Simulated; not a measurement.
# What each rung costs, and what it gives

Saddle point of C₂H₅BO₂, singlet (CH₅B ([BH2][CH3]) + CO₂ → C₂H₅BO₂ ([BH2][O][C]([CH3])[O]); bonds formed: B1–O5, C2–C6; bonds broken: B1–C2), PBE0-D4/def2-TZVP structure:

```json
{"atom": "B1", "x (Å)": "-1.0087", "y (Å)": "0.2630", "z (Å)": "-0.1975"}
{"atom": "C2", "x (Å)": "0.4295", "y (Å)": "-0.7614", "z (Å)": "-0.2014"}
{"atom": "H3", "x (Å)": "-1.8222", "y (Å)": "-0.2784", "z (Å)": "0.4903"}
{"atom": "H4", "x (Å)": "-1.2536", "y (Å)": "0.5253", "z (Å)": "-1.3373"}
{"atom": "O5", "x (Å)": "-0.4604", "y (Å)": "1.5398", "z (Å)": "0.5346"}
{"atom": "C6", "x (Å)": "0.6322", "y (Å)": "0.9695", "z (Å)": "0.6226"}
{"atom": "O7", "x (Å)": "1.7303", "y (Å)": "1.0655", "z (Å)": "1.0053"}
{"atom": "H8", "x (Å)": "0.7649", "y (Å)": "-1.2881", "z (Å)": "0.6899"}
{"atom": "H9", "x (Å)": "1.2536", "y (Å)": "-0.5934", "z (Å)": "-0.8919"}
{"atom": "H10", "x (Å)": "-0.2654", "y (Å)": "-1.4420", "z (Å)": "-0.7147"}
```

Barriers are electronic and count from the start structure reached by relaxing down the imaginary mode.

Computed with an electronic-structure code (basis: as named in each row); correlated methods freeze the cores. B3LYP uses VWN-RPA correlation. Extrapolation: Hartree–Fock as exp(−7.88 √X), correlation as X^−2.97.

Times are rough, for one single point on 4 threads of a shared host (Intel Xeon).

The estimate by CCSD(T) at an estimated basis limit (MP2 extrapolated from triple and quadruple zeta, plus CCSD(T) − MP2 in triple zeta) is 121.3 kJ/mol.

```
      method       basis  time (s)  barrier (kJ/mol)  method less estimate
          HF      STO-3G   under 1             127.6                   6.3
      PBE-D4      STO-3G   under 1              10.1                -111.2
       SPW92    def2-SVP   under 1              25.8                 -95.5
      PBE-D4    def2-SVP         1              80.4                 -40.9
    B3LYP-D4       6-31G         1             136.6                  15.3
     PBE0-D4    def2-SVP         2              93.7                 -27.7
       SPW92  def2-TZVPP         2              37.5                 -83.9
      PBE-D4  def2-TZVPP         2              88.4                 -33.0
     BLYP-D4  def2-TZVPP         3             122.7                   1.4
    B3LYP-D4  def2-TZVPP         4             127.7                   6.3
     wB97M-V    def2-SVP         4             105.1                 -16.2
    BHLYP-D4  def2-TZVPP         4             142.5                  21.1
   r2SCAN-D4  def2-TZVPP         4             101.3                 -20.1
     PBE0-D4  def2-TZVPP         4              98.5                 -22.8
CAM-B3LYP-D4  def2-TZVPP         4             125.3                   4.0
  r2SCAN0-D4  def2-TZVPP         6             106.5                 -14.9
     CCSD(T)    def2-SVP         6             138.5                  17.2
  RPA on PBE  def2-TZVPP         8             123.4                   2.1
      B2PLYP  def2-TZVPP         8             131.0                   9.7
    PBE-QIDH  def2-TZVPP         8             108.7                 -12.6
      B97M-V  def2-TZVPP         9             123.5                   2.1
     wB97X-V  def2-TZVPP        10             118.6                  -2.7
     wB97M-V  def2-TZVPP        10             114.0                  -7.3
         MP2  def2-QZVPP        33             116.3                  -5.1
     CCSD(T)  def2-TZVPP       100             123.2                   1.9
```

All methods are single points on the PBE0-D4 structures.

The T1 diagnostic stays at or below 0.017.

Labels in which every atom is bracketed show which atoms are joined, not bond orders.
